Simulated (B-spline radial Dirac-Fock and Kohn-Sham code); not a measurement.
**Relativistic shifts of the levels of Lr¹⁷⁺**

System: the Lr¹⁷⁺ ion in the configuration [Xe] 4f14 5d10 5f6 6s2.

Both columns are ΔSCF binding energies of the configuration average from a radial atomic solver: non-relativistic Hartree-Fock with a point nucleus, and Dirac-Fock with a finite nucleus and the Coulomb interaction alone, averaged over the two j levels with weights 2j+1.

| shell | Hartree-Fock (eV) | Dirac-Fock (eV) | shift (eV) | shift (%) |
| --- | --- | --- | --- | --- |
| 1s | 128059.0 | 154440.2 | +26381.25 | +20.60 |
| 2s | 23181.2 | 30635.1 | +7453.89 | +32.15 |
| 2p | 22495.5 | 25097.8 | +2602.25 | +11.57 |
| 3s | 6394.4 | 8349.9 | +1955.48 | +30.58 |
| 3p | 6051.8 | 6810.0 | +758.18 | +12.53 |
| 3d | 5418.6 | 5388.6 | -30.03 | -0.55 |
| 4s | 2007.4 | 2568.8 | +561.35 | +27.96 |
| 4p | 1841.4 | 2053.6 | +212.18 | +11.52 |
| 4d | 1533.3 | 1522.9 | -10.43 | -0.68 |
| 4f | 1100.8 | 1040.4 | -60.40 | -5.49 |
| 5s | 726.5 | 883.7 | +157.18 | +21.63 |
| 5p | 653.3 | 708.7 | +55.42 | +8.48 |
| 5d | 521.2 | 516.1 | -5.17 | -0.99 |
| 5f | 361.0 | 347.0 | -14.01 | -3.88 |
| 6s | 327.8 | 376.9 | +49.14 | +14.99 |

Relativity binds 1s, 2s, 2p, 3s, 3p, 4s, 4p, 5s, 5p, 6s more strongly, among those listed most of all 2s in relative terms, and 3d, 4d, 4f, 5d, 5f more weakly, because the contracted s and p shells screen the nucleus better.

Values without a named source are computed, but for edge energies of neutral atoms, which are taken from tables.
